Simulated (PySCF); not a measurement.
Al2(mu-Br)2(Me)4 (C₄H₁₂Al₂Br₂), SMILES [Al]([Br])([CH3])[CH3].[Br][Al]([CH3])[CH3] (of the two monomers; the molecule is their bridged dimer), neutral, multiplicity 1.

Coordinates come from a PBE-D3(BJ)/def2-SVP optimisation. The isomer is the one that the SMILES or the coordinates give; other isomers of the formula were not compared.

Two levels are set side by side: TDA-PBE/def2-SVP (PySCF) and TDA-M06-2X/def2-SVP (PySCF). Vertical, same geometry. The lowest singlet is HOMO→LUMO 100 % with PBE and HOMO→LUMO 90 % with the other functional; states are paired by order. Differences are taken from unrounded values.

```tsv
quantity	TDA-PBE
lowest singlet excitation (eV)	5.79
lowest triplet excitation (TDA) (eV)	5.65
first bright state (f over 0.05) (eV)	6.27
its oscillator strength	0.07
```

Q: These are the TDA-PBE values. What does TDA-M06-2X give? (An estimate is asked for; the answer gives what the named calculation found.)

A: 
```json
[
 {"quantity": "lowest singlet excitation (eV)", "TDA-M06-2X": "6.80", "TDA-PBE minus TDA-M06-2X": "-1.01"},
 {"quantity": "lowest triplet excitation (TDA) (eV)", "TDA-M06-2X": "6.59", "TDA-PBE minus TDA-M06-2X": "-0.94"},
 {"quantity": "first bright state (f over 0.05) (eV)", "TDA-M06-2X": "7.59", "TDA-PBE minus TDA-M06-2X": "-1.32"},
 {"quantity": "its oscillator strength", "TDA-M06-2X": "0.42", "TDA-PBE minus TDA-M06-2X": "-0.36"}
]
```

Functionals without exact exchange tend to place singlet excitations lower, as here. Differences between two approximate levels are no errors against the true value.

Rough cost on one machine, each run with all the roots and properties that it gave: TDA-M06-2X against TDA-PBE about 8 times.
